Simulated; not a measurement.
Total energies of Ru(fmdH)3 (C₃H₉N₆Ru) from the program at r2SCAN-D4/def2-TZVP, gas phase (1 Eh = 27.2114 eV = 2625.5 kJ/mol). The reference geometry is relaxed at PBE0-D4/def2-SVP.

```
                 state                     geometry  energy (Eh)
      charge 0 doublet                    reference   -543.18443
      charge 1 triplet                    reference   -542.94700
     charge -1 singlet                    reference   -543.18515
      charge 0 quartet  relaxed at PBE0-D4/def2-SVP   -543.14371
free Ru atom (quintet)                            –    -94.83724
 free N atom (quartet)                            –    -54.58101
 free C atom (triplet)                            –    -37.83292
 free H atom (doublet)                            –     -0.49993
```

In the def2 sets Ru takes a core potential; there is no spin–orbit coupling.

Q: Work out the vertical ionisation energy to the triplet.

A: E(charge 1 triplet) − E(charge 0 doublet) = -542.94700 − (-543.18443) = 0.23743 Eh = 6.46 eV. For comparison, −ε of the highest occupied level of the spin that leaves is 3.88 eV at this level, 2.58 eV less.

Q: Work out the vertical electron affinity, to the singlet.

A: E(charge 0 doublet) − E(charge -1 singlet) = -543.18443 − (-543.18515) = 0.00072 Eh = 0.02 eV; so near zero that its sign isn't settled. The basis lacks diffuse functions, which makes affinities too small.

Q: Give the fundamental gap IE − EA, the Mulliken electronegativity (IE + EA)/2 and the hardness (IE − EA)/2.

A: From the values in Eh: IE − EA = 0.23743 − 0.00072 = 0.23671 Eh = 6.44 eV; (IE + EA)/2 = 3.24 eV; (IE − EA)/2 = 3.22 eV.

Q: Which of the charge 0 states is lowest, and how far above it are the others?

A: The doublet. quartet: -543.14371 − (-543.18443) = 0.04072 Eh = 106.9 kJ/mol. A sextet, which d5 allows, wasn't run and may lie lower. The quartet differs in its bonds from the reference.

Q: What is the binding energy per atom against free atoms?

A: Atoms: 1 × (-94.83724) + 6 × (-54.58101) + 3 × (-37.83292) + 9 × (-0.49993) = -540.32143 Eh. Binding: -540.32143 − (-543.18443) = 2.86300 Eh = 77.91 eV, or 4.10 eV for each of 19 atoms (no zero-point energy, no counterpoise term).

At r2SCAN-D4/def2-TZVP the highest occupied level of the charge -1 singlet lies above zero (up to 2.41 eV). Energy differences put its binding near zero (0.02 eV; vertical, to the charge 0 doublet, at r2SCAN-D4/def2-TZVP), which leaves it undecided.

Cost: 4 timed runs behind this (r2SCAN-D4/def2-TZVP single point; inputs of 19 atoms) took 13 to 79 s of wall time each, on 4 threads of Arm Neoverse V1. Launch command: `dft run in.yaml --threads 4 --pin off --events-out ev --progress --plain --max-ram 6963MiB`. The hosts were shared, and the program was a development build.
